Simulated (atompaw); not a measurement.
**Scattering properties, PAW (atompaw) potential for potassium (K)**

atompaw 4.2.0.5 input, output lines left out:

```
K 19
LDA-PW scalarrelativistic loggrid 1500 logderivrange -5 5 251
4 4 0 0 0 0
4 0 0.5
4 1 0.5
0 0 0
c
c
v
v
c
v
v
2
1.96 1.72 1.62 1.40
n
n
y
0.5
y
2
n
bloechl gaussian
3 0 troulliermartins
```

The phase is arctan(r·u′/u) with u = r·R(r), unwrapped; energies in Ry, scanned from -5 to 5 Ry. A pole is an energy at which the radial function vanishes at the test radius. The pseudo phase is shifted by a multiple of π to meet the all-electron one at the reference energy, and phase errors are pseudo minus all-electron; the curves can meet again beyond the range given. Levels narrower than the energy grid can be missing from the lists of poles.

```tsv
channel	radius (bohr)	reference energy (Ry)	poles, all-electron	poles, pseudo	unbroken range about the reference energy with phases within 0.05 rad	phase error 1 Ry above the reference energy (rad)
s	1.97	-0.20	-1.88	-1.88	below 2.8	-0.000
p	1.97	-0.09	-0.40	-0.40	below 4.4	-0.000
d	1.97	0.50	1.73	1.73	the whole range	+0.000
```

Phases in the d channel:

| E (Ry) | all-electron | pseudo |
| --- | --- | --- |
| -5.00 | 1.343 | 1.343 |
| -4.52 | 1.331 | 1.331 |
| -4.04 | 1.316 | 1.317 |
| -3.56 | 1.299 | 1.299 |
| -3.08 | 1.277 | 1.277 |
| -2.60 | 1.249 | 1.250 |
| -2.12 | 1.212 | 1.212 |
| -1.64 | 1.157 | 1.157 |
| -1.16 | 1.070 | 1.070 |
| -0.68 | 0.904 | 0.904 |
| -0.20 | 0.496 | 0.496 |
| 0.28 | -0.483 | -0.483 |
| 0.76 | -1.178 | -1.178 |
| 1.24 | -1.438 | -1.438 |
| 1.72 | -1.568 | -1.568 |
| 2.20 | -1.655 | -1.655 |
| 2.68 | -1.727 | -1.727 |
| 3.16 | -1.800 | -1.800 |
| 3.64 | -1.887 | -1.887 |
| 4.12 | -2.011 | -2.009 |
| 4.60 | -2.220 | -2.212 |

The atompaw run behind this took 2.7 s on one thread (processor not recorded).
